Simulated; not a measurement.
Input (PBE0/STO-3G):

Input:
```yaml
crystal:
  periodic: [false, false, false]
  atoms:
    - {symbol: K, position_ang: [-0.00000000, -0.00000000, -2.65869666]}
    - {symbol: I, position_ang: [0.00000000, 0.00000000, 0.95311767]}
basis:
  gaussian:
    orbitals: STO-3G
hamiltonian:
  xc: {name: PBE0}
total_charge: 1
magnetization: {spin_polarized: true, initial_magnetization: 1}
```

Output:

```
Functional definition: PBE0
integrals: 0.01 GiB planned
439 factors; integrals over basis functions are off by at most 1.1e-4 eV
mean field: 0.23 GiB planned
mean field evaluation 1: about -202617.2704 eV, gradient 4.4e0 eV
mean field evaluation 2: about -202617.5550 eV, gradient 1.6e0 eV
mean field evaluation 4: about -202617.5713 eV, gradient 7.3e-2 eV
mean field evaluation 8: about -202617.5759 eV, gradient 3.4e-4 eV
mean field -202617.57588404 eV, -7446.0585746127 hartree, gradient 2.9e-5 eV, S^2 0.750456; 1 other end points of the search recorded, 0 dependent functions left out
reference -202617.57590441 eV, -7446.0585753614 hartree; 36, 35 occupied and 4, 5 virtual orbitals, 439 factors
Total energy: -202617.57590441 eV, -7446.0585753614 hartree
```
